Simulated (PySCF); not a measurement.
C2H9NSi, SMILES C[SiH](C)N. Atoms are numbered in the order given.

```xyz
13

Si    -0.0614     0.1213     0.3446
C     -1.2016     1.0148    -0.8702
C      1.7206     0.3273    -0.2234
N     -0.3673    -1.5854     0.5295
H     -0.2652     0.7284     1.6958
H     -1.0894     0.6107    -1.8906
H     -2.2599     0.9058    -0.5808
H     -0.9736     2.0936    -0.9087
H      2.4190    -0.1425     0.4865
H      1.8732    -0.1410    -1.2108
H      1.9863     1.3927    -0.3188
H     -0.1590    -2.2115    -0.2437
H     -1.2141    -1.8895     1.0017
```
Charge 0, spin multiplicity 1.

Geometry: B3LYP-D3(BJ)/def2-SVP. One conformer was computed; it need not be the lowest.

The numbers are results of PBE/def2-TZVP (PySCF), not measurements.

Atomic charges (e):

```csv
atom,Löwdin,Mulliken,IAO,meta-Löwdin
Si1,?,0.37,1.03,0.85
C2,?,-0.46,-0.76,-0.62
C3,?,-0.47,-0.74,-0.61
N4,-0.26,-0.59,-0.85,-0.72
H5,-0.03,-0.05,-0.15,-0.12
H6,0.13,0.12,0.15,0.12
H7,0.13,0.12,0.15,0.13
H8,0.13,0.12,0.16,0.13
H9,0.13,0.14,0.16,0.13
H10,0.13,0.12,0.15,0.12
H11,0.13,0.13,0.16,0.13
H12,?,0.22,0.26,0.23
H13,?,0.22,0.26,0.23
```

Question: Complete the blanks. (Estimate from the structure and the level; the computed values follow.)

Answer: 
- Si1, Löwdin: 0.13
- C2, Löwdin: -0.47
- C3, Löwdin: -0.45
- H12, Löwdin: 0.15
- H13, Löwdin: 0.15

Computed Mayer and Wiberg (Löwdin basis) orders of the bonds:
```json
[
 {"bond": "Si1–C2", "Mayer": "0.95", "Wiberg": "1.19"},
 {"bond": "Si1–C3", "Mayer": "1.01", "Wiberg": "1.20"},
 {"bond": "Si1–N4", "Mayer": "1.16", "Wiberg": "1.49"},
 {"bond": "Si1–H5", "Mayer": "0.94", "Wiberg": "0.88"},
 {"bond": "C2–H6", "Mayer": "0.95", "Wiberg": "0.91"},
 {"bond": "C2–H7", "Mayer": "0.95", "Wiberg": "0.91"},
 {"bond": "C2–H8", "Mayer": "0.94", "Wiberg": "0.90"},
 {"bond": "C3–H9", "Mayer": "0.95", "Wiberg": "0.90"},
 {"bond": "C3–H10", "Mayer": "0.95", "Wiberg": "0.90"},
 {"bond": "C3–H11", "Mayer": "0.95", "Wiberg": "0.90"},
 {"bond": "N4–H12", "Mayer": "0.92", "Wiberg": "0.96"},
 {"bond": "N4–H13", "Mayer": "0.92", "Wiberg": "0.96"}
]
```
